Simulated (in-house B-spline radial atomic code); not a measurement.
Radial electron density of Md2+, [Rn] 5f13. Method: scalar-relativistic (X2C) revTPSS, spin-polarised, spherical fractional occupations, Fermi nucleus of rms radius 5.89206 fm. Calculated with a radial B-spline atomic code at the basis-set limit.

One-electron X2C: radii and densities carry no picture-change correction, so inner-shell <1/r> comes out high (for 1s by about 2 % at Z = 33, 5 % at 54, 10 % at 75, 30 % at 118) and <r> low.

Columns: r (bohr), 4πr²n(r) (electrons per bohr), bar.

```
0.000198    11.67 ###
0.000246    15.04 ###
0.000306    19.21 ####
 0.00038    24.29 #####
0.000473    30.55 #######
0.000588     38.1 ########
0.000731    47.16 ##########
0.000908    57.84 ############
 0.00113    70.39 ###############
  0.0014    84.37 ##################
 0.00174      100 #####################
 0.00217    116.8 #########################
  0.0027    133.3 #############################
 0.00335    148.1 ################################
 0.00417    159.7 ##################################
 0.00518    165.9 ####################################
 0.00644    165.2 ###################################
   0.008    157.5 ##################################
 0.00995      145 ###############################
  0.0124    133.4 #############################
  0.0154    130.4 ############################
  0.0191    141.9 ##############################
  0.0238    167.5 ####################################
  0.0295    194.3 ##########################################
  0.0367    204.9 ############################################
  0.0456    189.9 #########################################
  0.0567    165.4 ####################################
  0.0705    162.6 ###################################
  0.0876    187.1 ########################################
   0.109    199.1 ###########################################
   0.135    168.3 ####################################
   0.168    131.4 ############################
   0.209    137.1 #############################
    0.26    149.5 ################################
   0.323    116.1 #########################
   0.402    68.83 ###############
     0.5    53.72 ############
   0.621    52.84 ###########
   0.772     42.2 #########
    0.96    28.53 ######
    1.19    19.24 ####
    1.48     12.1 ###
    1.84      6.2 #
    2.29    2.351 #
    2.85   0.6284 
    3.54   0.1197 
     4.4  0.01559 
    5.47 0.001357
```

On this grid the curve has 4 maxima, near 0.00518, 0.0367, 0.109, 0.26 bohr.

The 6p up radial function P(r) = rR(r), positive near the nucleus:

```csv
r (bohr),P
0.000306,0.001123
0.000473,0.001951
0.000731,0.00341
0.00113,0.006034
0.00174,0.01075
0.0027,0.01947
0.00417,0.03486
0.00644,0.06098
0.00995,0.1012
0.0154,0.1517
0.0238,0.1848
0.0367,0.1375
0.0567,-0.04478
0.0876,-0.2365
0.135,-0.08667
0.209,0.3103
0.323,0.0621
0.5,-0.4891
0.772,0.08338
1.19,0.8901
1.84,0.747
2.85,0.2425
4.4,0.02824
```

Timing: the calculation behind this needed 1.4 s on one thread (processor not recorded).
